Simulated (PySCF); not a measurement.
The aim was a calculation of HF3Sn (SMILES [F][SnH]([F])[F]), singlet, at a GFN2-xTB geometry (such geometries of metal compounds can be far from the true shape) (core potentials on Sn) with PBE/def2-SVP in PySCF.

Here is a job for PySCF.
```python
from pyscf import gto, scf, dft

mol = gto.Mole()
mol.atom = '''
    Sn   -0.131978   -0.044108    0.223633
    F     1.763395    0.135539    0.408496
    F    -0.302307   -1.401126   -1.113670
    F    -0.620115    1.546643   -0.719829
    H    -0.969851   -0.324129    1.643382
'''
mol.basis = 'def2-svp'
mol.ecp = {'Sn': 'def2-svp'}
mol.charge = 0
mol.spin = 0
mol.verbose = 4
mol.build()

mf = dft.RKS(mol)
mf.xc = 'pbe,lyp'
mf.kernel()
```

It wrote (shortened):

```
PySCF version 2.14.0

[INPUT] verbose = 4
[INPUT] num. atoms = 5
[INPUT] num. electrons = 50
[INPUT] charge = 0
[INPUT] spin (= nelec alpha-beta = 2S) = 0
[INPUT] symmetry False subgroup None
[INPUT] Mole.unit = angstrom
[INPUT] Symbol           X                Y                Z      unit          X                Y                Z       unit  Magmom
[INPUT]  1 Sn    -0.131978000000  -0.044108000000   0.223633000000 AA   -0.249402274468  -0.083352039902   0.422605122415 Bohr   0.0
[INPUT]  2 F      1.763395000000   0.135539000000   0.408496000000 AA    3.332333599427   0.256131589197   0.771945562980 Bohr   0.0
[INPUT]  3 F     -0.302307000000  -1.401126000000  -1.113670000000 AA   -0.571277435539  -2.647744406007  -2.104531293144 Bohr   0.0
[INPUT]  4 F     -0.620115000000   1.546643000000  -0.719829000000 AA   -1.171847515735   2.922731682476  -1.360279666520 Bohr   0.0
[INPUT]  5 H     -0.969851000000  -0.324129000000   1.643382000000 AA   -1.832752771636  -0.612515039029   3.105541898040 Bohr   0.0

nuclear repulsion = 218.993363697108
number of shells = 31
number of NR pGTOs = 140
number of NR cGTOs = 73
basis = def2-svp
ecp = {'Sn': 'def2-svp'}

******** <class 'pyscf.dft.rks.RKS'> ********
method = RKS
initial guess = minao
damping factor = 0
level_shift factor = 0
DIIS = <class 'pyscf.scf.diis.CDIIS'>
diis_start_cycle = 1
diis_space = 8
diis_damp = 0
SCF conv_tol = 1e-09
SCF conv_tol_grad = None
SCF max_cycles = 50
direct_scf = True
direct_scf_tol = 1e-13
XC library pyscf.dft.libxc version 7.1.2
    S. Lehtola, C. Steigemann, M. J. T. Oliveira, and M. A. L. Marques,  SoftwareX 7, 1–5 (2018)
XC functionals = pbe,lyp
    J. P. Perdew, K. Burke, and M. Ernzerhof,  Phys. Rev. Lett. 77, 3865 (1996)
    J. P. Perdew, K. Burke, and M. Ernzerhof,  Phys. Rev. Lett. 78, 1396 (1997)
    C. Lee, W. Yang, and R. G. Parr,  Phys. Rev. B 37, 785 (1988)
    B. Miehlich, A. Savin, H. Stoll, and H. Preuss,  Chem. Phys. Lett. 157, 200 (1989)
radial grids:
    Treutler-Ahlrichs [JCP 102, 346 (1995); DOI:10.1063/1.469408] (M4) radial grids

becke partition: Becke, JCP 88, 2547 (1988); DOI:10.1063/1.454033
pruning grids: <function nwchem_prune>
grids dens level: 3
symmetrized grids: False
atomic radii adjust function: <function treutler_atomic_radii_adjust>
small_rho_cutoff = 0
Set gradient conv threshold to 3.16228e-05
Initial guess from minao.
tot grids = 74552
init E= -491.323621837073
  HOMO = -0.851621014409978  LUMO = -0.693352577138782  gap/eV = 4.30670
cycle= 1 E= -512.981947134966  delta_E= -21.7  |g|= 2.37  |ddm|=  7.1
  HOMO = -0.22985928431445  LUMO = 0.0259318399199309  gap/eV = 6.96043
cycle= 2 E= -512.98824200401  delta_E= -0.00629  |g|= 2.36  |ddm|= 5.85
  HOMO = -0.278924974823338  LUMO = -0.0921112428792981  gap/eV = 5.08346
cycle= 3 E= -513.875516409683  delta_E= -0.887  |g|= 0.556  |ddm|= 2.52
  HOMO = -0.348106572547762  LUMO = -0.115262583484988  gap/eV = 6.33601
cycle= 4 E= -513.884200209626  delta_E= -0.00868  |g|= 0.481  |ddm|= 0.717
  HOMO = -0.317571873894436  LUMO = -0.111158177243869  gap/eV = 5.61680
cycle= 5 E= -513.925358818893  delta_E= -0.0412  |g|= 0.0416  |ddm|= 0.414
  HOMO = -0.319915987042229  LUMO = -0.108102926304348  gap/eV = 5.76373
cycle= 6 E= -513.925907407996  delta_E= -0.000549  |g|= 0.00433  |ddm|= 0.0639
  HOMO = -0.319512527174094  LUMO = -0.108164046621962  gap/eV = 5.75109
cycle= 7 E= -513.925916192069  delta_E= -8.78e-06  |g|= 0.0011  |ddm|= 0.0104
  HOMO = -0.319610739255712  LUMO = -0.108219829189444  gap/eV = 5.75224
cycle= 8 E= -513.925916611012  delta_E= -4.19e-07  |g|= 6.59e-05  |ddm|= 0.00194
  HOMO = -0.31961403169652  LUMO = -0.108225806865185  gap/eV = 5.75217
cycle= 9 E= -513.925916611663  delta_E= -6.51e-10  |g|= 4.43e-05  |ddm|= 0.000104
  HOMO = -0.319614424671427  LUMO = -0.108225834056885  gap/eV = 5.75218
cycle= 10 E= -513.925916611968  delta_E= -3.06e-10  |g|= 1.64e-05  |ddm|= 3.98e-05
  HOMO = -0.31961709304719  LUMO = -0.108225438477636  gap/eV = 5.75226
Extra cycle  E= -513.92591661169  delta_E= 2.78e-10  |g|= 4.28e-05  |ddm|= 4.77e-05
converged SCF energy = -513.92591661169
```

What went wrong, and how is it mended?

The correlation part of another functional was typed. The run ends without an error, but with the wrong result: -513.92592 Eh against -513.96290 Eh for the correct input (23.20 kcal/mol). Signs: functional in use pbe,lyp in place of pbe. Mend: 'pbe'.
```diff
 mf = dft.RKS(mol)
-mf.xc = 'pbe,lyp'
+mf.xc = 'pbe'
 mf.kernel()
```
